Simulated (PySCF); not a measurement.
Members of one series of related molecules.

All values: PBE0/pcSseg-1 (PySCF) at GFN2-xTB geometries, gas phase, one conformer each.

**Question.** Rank by the lowest IAO charge on any atom, lowest value first.
A. `O(/C=C/C(=C)[SiH2][SiH3])C=C`
B. `C=C1/C(C[SiH2]1)=C\OC=C`
C. `C=C(/C=C\O/C=C/F)[SiH2]C`
D. `C=COC1=CC(=C)[SiH2]C1`

**Answer.** C (-0.723 e), D (-0.559 e), B (-0.543 e), A (-0.377 e).

**Question.** Rank by HOMO–LUMO gap, lowest first.
A. `C=CO/C=C1/C[SiH2]C1=C`
B. `C=CO/C=C/C(=C)[SiH2][SiH3]`
C. `C=COC1=CC(=C)[Si@H]1C`
D. `O1C(=C)C=C(C=C1)[SiH2]C`
E. `C=CO/C=C(\Cl)C(=C)[SiH2]C`
F. `C=C(/C=C\O/C=C/F)[SiH2]C`

**Answer.** D (4.20 eV), A (4.82 eV), E (5.05 eV), B (5.23 eV), F (5.36 eV), C (5.50 eV).

**Question.** Rank by HOMO energy, highest first.
A. `C=CO/C=C/C(=C)[SiH3]`
B. `C=CO/C=C1/C[SiH2]C1=C`
C. `C=C1C=C([SiH2]C)C=CO1`
D. `C=C(/C=C\O/C=C/F)[SiH2]C`

**Answer.** C (-5.57 eV), B (-5.91 eV), A (-6.15 eV), D (-6.40 eV).

All values together:

```
                    SMILES                          change     formula  μ (D)  HOMO (eV)  LUMO (eV)  lowest IAO charge (e)  highest IAO charge (e)  lowest Hirshfeld charge (e)  highest Hirshfeld charge (e)
     C=CO/C=C/C(=C)[SiH2]C                          parent    C7H12OSi   1.09      -6.08      -0.78             -0.710 (C)             +0.745 (Si)                   -0.209 (C)                   +0.333 (Si)
C=CO/C=C/C(=C)[SiH2][SiH3]                C replaced by Si   C6H12OSi2   0.71      -6.17      -0.93             -0.377 (C)             +0.434 (Si)                   -0.135 (C)                   +0.239 (Si)
     C=CO/C=C1/C[SiH2]C1=C   ring closed by a new C-C bond    C7H10OSi   1.38      -5.91      -1.09             -0.543 (C)             +0.736 (Si)                   -0.166 (C)                   +0.347 (Si)
     C=C1C=C([SiH2]C)C=CO1   ring closed by a new C-C bond    C7H10OSi   1.53      -5.57      -1.37             -0.715 (C)             +0.769 (Si)                   -0.212 (C)                   +0.348 (Si)
       C=C([SiH2]C)c1ccoc1   ring closed by a new C-C bond    C7H10OSi   0.43      -6.42      -0.78             -0.716 (C)             +0.759 (Si)                   -0.213 (C)                   +0.341 (Si)
  C=C(/C=C\O/C=C/F)[SiH2]C            H on C replaced by F   C7H11FOSi   1.62      -6.40      -1.04             -0.723 (C)             +0.764 (Si)                   -0.218 (C)                   +0.315 (Si)
     C=COC1=CC(=C)[Si@H]1C  ring closed by a new Si-C bond    C7H10OSi   0.61      -6.03      -0.53             -0.721 (C)             +0.899 (Si)                   -0.208 (C)                   +0.376 (Si)
  C=C(/C=C\O/C=C/C)[SiH2]C          H on C replaced by CH3    C8H14OSi   2.03      -5.93      -0.66             -0.724 (C)             +0.764 (Si)                   -0.220 (C)                   +0.313 (Si)
      C=CO/C=C/C(=C)[SiH3]  terminal C group replaced by H    C6H10OSi   0.88      -6.15      -0.85             -0.378 (C)             +0.583 (Si)                   -0.136 (C)                   +0.303 (Si)
 C=CO/C=C(\Cl)C(=C)[SiH2]C           H on C replaced by Cl  C7H11ClOSi   2.38      -6.21      -1.17             -0.714 (C)             +0.758 (Si)                   -0.215 (C)                   +0.322 (Si)
     C=COC1=CC(=C)[SiH2]C1   ring closed by a new C-C bond    C7H10OSi   0.36      -6.07      -0.67             -0.559 (C)             +0.756 (Si)                   -0.168 (C)                   +0.351 (Si)
```

Conformers: `[CH2:1]=[CH:2][O:3]/[CH:4]=[CH:5]/[C:6](=[CH2:7])[SiH2:8][CH3:9]` with C1–C2–O3–C4 -179°, C2–O3–C4–C5 -179°, C4–C5–C6–C7 180°, C5–C6–Si8–C9 179°; `[CH2:1]=[CH:2][O:3]/[CH:4]=[CH:5]/[C:6](=[CH2:7])[SiH2:8][SiH3:9]` with C1–C2–O3–C4 180°, C2–O3–C4–C5 -179°, C4–C5–C6–C7 180°, C5–C6–Si8–Si9 -66°; `[CH2:1]=[CH:2][O:3]/[CH:4]=[C:5]1/[CH2:6][SiH2:7][C:8]1=[CH2:9]` with C1–C2–O3–C4 180°, C2–O3–C4–C5 180°; `[CH2:1]=[C:2]1[CH:3]=[C:4]([SiH2:5][CH3:6])[CH:7]=[CH:8][O:9]1` with C3–C4–Si5–C6 94°; `[CH2:1]=[C:2]([SiH2:3][CH3:4])[c:5]1[cH:6][cH:7][o:8][cH:9]1` with C1–C2–Si3–C4 -124°, C1–C2–C5–C6 -157°; `[CH2:1]=[C:2](/[CH:3]=[CH:4]\[O:5]/[CH:6]=[CH:7]/[F:8])[SiH2:9][CH3:10]` with C1–C2–C3–C4 173°, C3–C4–O5–C6 157°, C4–O5–C6–C7 -13°, C1–C2–Si9–C10 8°; `[CH2:1]=[CH:2][O:3][C:4]1=[CH:5][C:6](=[CH2:7])[Si@H:8]1[CH3:9]` with C1–C2–O3–C4 -179°, C2–O3–C4–C5 -1°; `[CH2:1]=[C:2](/[CH:3]=[CH:4]\[O:5]/[CH:6]=[CH:7]/[CH3:8])[SiH2:9][CH3:10]` with C1–C2–C3–C4 -177°, C3–C4–O5–C6 178°, C4–O5–C6–C7 180°, C1–C2–Si9–C10 -3°; `[CH2:1]=[CH:2][O:3]/[CH:4]=[CH:5]/[C:6](=[CH2:7])[SiH3:8]` with C1–C2–O3–C4 180°, C2–O3–C4–C5 180°, C4–C5–C6–C7 180°; `[CH2:1]=[CH:2][O:3]/[CH:4]=[C:5](\[Cl:6])[C:7](=[CH2:8])[SiH2:9][CH3:10]` with C1–C2–O3–C4 -178°, C2–O3–C4–C5 176°, C4–C5–C7–C8 -31°, C5–C7–Si9–C10 87°; `[CH2:1]=[CH:2][O:3][C:4]1=[CH:5][C:6](=[CH2:7])[SiH2:8][CH2:9]1` with C1–C2–O3–C4 165°, C2–O3–C4–C5 -18°.

**Question.** Give the shifts from the parent, `C=CO/C=C/C(=C)[SiH2]C`.

**Answer.** 
```csv
SMILES,change in μ (D),change in HOMO (eV),change in LUMO (eV)
C=CO/C=C/C(=C)[SiH2][SiH3],-0.38,-0.09,-0.15
C=CO/C=C1/C[SiH2]C1=C,+0.29,+0.17,-0.31
C=C1C=C([SiH2]C)C=CO1,+0.44,+0.51,-0.59
C=C([SiH2]C)c1ccoc1,-0.66,-0.34,0.00
C=C(/C=C\O/C=C/F)[SiH2]C,+0.53,-0.32,-0.26
C=COC1=CC(=C)[Si@H]1C,-0.48,+0.05,+0.25
C=C(/C=C\O/C=C/C)[SiH2]C,+0.94,+0.15,+0.12
C=CO/C=C/C(=C)[SiH3],-0.21,-0.07,-0.07
C=CO/C=C(\Cl)C(=C)[SiH2]C,+1.29,-0.13,-0.39
C=COC1=CC(=C)[SiH2]C1,-0.73,+0.01,+0.11
```

Cost: 11 timed runs behind this (PBE0/pcSseg-1 NMR shielding; inputs of 18 to 24 atoms) took 46 s to 2.1 min of wall time each (median 83 s), on one thread of various Arm Neoverse and Intel Xeon processors. The hosts were shared, so the times are rough.
